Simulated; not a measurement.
Reactions of `NBN=CO`.

Isolated molecules relaxed with PBE0-D4/def2-TZVP; ΔE leaves out vibrations. CCSD(T)/CBS adds triple-zeta CCSD(T) − MP2 to the extrapolated MP2 energy (def2 sets, frozen cores). This one scheme is used for every species, atoms too. Double bonds are as drawn, so ΔE can hold a change between cis and trans. DFT in def2-TZVPP. B3LYP here is the variant with VWN-RPA as its local correlation; programs differ in this. Open shells (•) are unrestricted, without spin–orbit coupling. Spin–orbit coupling would lower the free atoms: a little for B, C, O. For Ge outer-core shells are correlated without core-valence functions, so the limit isn't a true one: a few kJ/mol of doubt a bond, and 10 to 20 or more in all where bonds break to atoms. Scalar relativity is left out up to krypton. One conformer a species, not always the lowest.

| reaction | PBE-D4 (kJ/mol) | B3LYP-D4 (kJ/mol) | PBE0-D4 (kJ/mol) | MP2/CBS(def2) (kJ/mol) |
| --- | --- | --- | --- | --- |
| `NB/N=C/O` + `OCF` → `NBOCF` + `N=CO` | -38 | -44 | -40 | -42 |
| `NB/N=C/O` → B• + C• + 5 H• + 2 N• + O• | 4174 | 4056 | 4050 | 4110 |
| `NB/N=C/O` → `N=C(N)BO` | 63 | 63 | 64 | 60 |
| `NB/N=C/O` + `C[S][GeH3]` → `NB[S][GeH3]` + `C/N=C/O` | 10 | 15 | 10 | 12 |
| `NB/N=C/O` + H–F → `NBF` + `N=CO` | -63 | -69 | -64 | -59 |
| `NB/N=C/O` + `PS` → `NBPS` + `N=CO` | 58 | 67 | 61 | 63 |
| `NB/N=C/O` → `N=C(O)BN` | 51 | 53 | 53 | 52 |
| `NB/N=C/O` + `C[SiH3]` → `C[SiH2]BN` + `N=CO` | 81 | 92 | 85 | 94 |
| `NB/N=C/O` + `OC[SiH2]F` → `NBOC[SiH2]F` + `N=CO` | -41 | -48 | -44 | -49 |
| `NB/N=C/O` + H–F → `O/C=N/BF` + NH₃ | -26 | -31 | -23 | -17 |

Q: Give the CCSD(T)/CBS values in the same order. (Estimate.)

A: The calculation gave: -45, 4010, 59, 11, -64, 61, 48, 87, -51, -20 kJ/mol.

Largest T1 diagnostic: 0.015, for `O/C=N/BF`.

Wall-clock times of runs on species here (2 to 13 atoms): PBE-D4/def2-TZVPP single point (19 runs), 0.2 to 3.8 s each on 2 to 4 threads, plus one NVIDIA H100 GPU for one of the runs; PBE0-D4/def2-TZVP vibrational analysis (16 runs), 1.2 s to 3.2 min each on 2 to 4 threads. They ran on various AMD EPYC, Arm Neoverse and Intel Xeon processors (where recorded). Some hosts and some GPUs were shared, so the times are rough. The program was a development build.
